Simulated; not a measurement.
Reaction (formal exchange of groups at the Si–S bond): `B[SiH](S)[SiH2]C` + `B/C=N/C` → `B[SiH](B)[SiH2]C` + `C/N=C/S`

Isolated molecules relaxed with PBE0-D4/def2-TZVP; ΔE leaves out vibrations. CCSD(T)/CBS adds triple-zeta CCSD(T) − MP2 to the extrapolated MP2 energy (def2 sets, frozen cores). Double bonds are as drawn, so ΔE can hold a change between cis and trans. DFT in def2-TZVPP. Each species was taken in one conformer, which may not be the lowest.

CCSD(T)/CBS gives +22.1 kcal/mol.

Question: Another level gave +22.7 kcal/mol. Which?
A. CCSD/def2-TZVPP
B. HF/def2-TZVPP
C. ωB97X-V/def2-TZVPP
D. PBE0-D4/def2-TZVPP

Answer: A. CCSD/def2-TZVPP 22.7, ωB97X-V 21.7, PBE0-D4 19.3, HF/def2-TZVPP 27.7 kcal/mol.

Largest T1 diagnostic among the species: 0.015.

From PBE to PBE0 (25 % exact exchange), in def2-TZVPP and without D4, ΔE moves by +2.3 kcal/mol. In def2-TZVPP, CCSD(T) changes the Hartree–Fock value by −6.0 kcal/mol (the triples alone add −1.1 kcal/mol) and MP2 changes it by −5.5 kcal/mol.

CCSD(T)/CBS has its own doubt, a few kJ/mol and more with outer-core shells, so smaller differences from it don't rank the levels.

Wall-clock times of runs on species here (9 to 15 atoms): PBE0-D4/def2-TZVPP single point (4 runs), 2 to 5.5 s each; CCSD(T)/def2-TZVPP single point (4 runs), 54 s to 20 min each. They ran on 2 to 4 threads of Arm Neoverse V1 or Arm Neoverse V2. The hosts were shared, so the times are rough. The program was a development build.
